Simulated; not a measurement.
Initial-state core-level shifts of the mendelevium ion Md3+ when its valence configuration changes from [Rn] 5f12. Method: non-relativistic Kohn-Sham, r2SCAN, spin-polarised, spherical densities, point nucleus; open shells are filled with parallel spins first (spin-orbit coupling, left out, can overturn this in heavy ions); meta-GGA in the generalised Kohn-Sham scheme; relativity is left out, which matters for an element this heavy; computed with a radial shooting solver on a logarithmic mesh with Libxc functionals. Shifts are changes of the shell-averaged eigenvalues in eV (positive: less bound); the change of the density at the nucleus, which sets a Mossbauer isomer shift, is in e/bohr^3, on a base of 7.459e+05.

valence            3p       3d       4s       5d  density at nucleus
5f10 7p2      -24.867  -24.870  -24.492  -22.358              +36.49
5f11.5 7p0.5   -6.120   -6.120   -6.047   -5.594               +8.80
5f11.5 7s0.5   -5.671   -5.671   -5.598   -5.147              +18.94
5f11 6d1       -7.873   -7.863   -7.731   -6.782              +13.34
5f11 7s1      -11.405  -11.404  -11.245  -10.294              +39.54
5f11 7p1      -12.290  -12.290  -12.131  -11.173              +17.76
5f10 6d1 7s1  -19.608  -19.600  -19.260  -17.172              +55.84

Run times: 8 timed runs behind this took 0.26 to 0.29 s of wall time each (median 0.28 s), on one thread (processor not recorded).
